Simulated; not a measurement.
Consider the cleavage of the Si–Al bond: `CO[SiH2][AlH][CH3]` + `O[SiH2]S` → `CO[SiH2]S[SiH2]O` + `[CH3][AlH2]`.

Isolated molecules relaxed with PBE0-D4/def2-TZVP; ΔE leaves out vibrations. CBS: MP2 limit from def2 TZ/QZ plus the TZ coupled-cluster correction, frozen cores. This one scheme is used for every species. DFT in def2-TZVPP. B3LYP here is the variant with VWN-RPA as its local correlation; programs differ in this. Each species was taken in one conformer, which may not be the lowest.

```tsv
level	ΔE (kcal/mol)	difference from CCSD(T)/CBS
r2SCAN-D4	-21.7	0.3
ωB97X-V	-21.6	0.4
ωB97M-V	-23.5	-1.5
B2PLYP	-21.0	1.0
PBE	-17.4	4.6
r2SCAN	-21.3	0.7
PBE0	-18.6	3.4
B3LYP	-18.6	3.4
HF/def2-TZVPP	-20.2	1.8
MP2/def2-TZVPP	-24.5	-2.5
SCS-MP2/def2-TZVPP	-23.0	-1.0
CCSD/def2-TZVPP	-20.6	1.4
HF/def2-QZVPP	-20.2	1.8
MP2/def2-QZVPP	-24.9	-2.9
HF/CBS(def2)	-20.2	1.8
CCSD/CBS(def2)	-21.3	0.7
CCSD(T)/CBS	-22.0	0
```

Largest T1 diagnostic among the species: 0.012.

From PBE to PBE0 (25 % exact exchange), in def2-TZVPP and without D4, ΔE moves by −1.3 kcal/mol. The D4 term adds −3.0 kcal/mol with B3LYP and −1.6 kcal/mol with PBE0; it sums over pairs of atoms, weighted by their polarisabilities, and B3LYP, whose exchange is more repulsive, gets the larger term. In def2-TZVPP, CCSD(T) changes the Hartree–Fock value by −1.1 kcal/mol (the triples alone add −0.7 kcal/mol) and MP2 changes it by −4.3 kcal/mol.

CCSD(T)/CBS has its own doubt, a few kJ/mol and more with outer-core shells, so smaller differences from it don't rank the levels.

Wall-clock times of runs on species here (7 to 14 atoms): PBE0-D4/def2-TZVPP single point (4 runs), 1.2 to 4.8 s each on 2 to 4 threads, plus one NVIDIA H100 GPU for one of the runs; CCSD(T)/def2-QZVPP single point, 6.2 min on 2 threads. They ran on various AMD EPYC and Arm Neoverse processors (where recorded). Some hosts and some GPUs were shared, and the program was a development build.
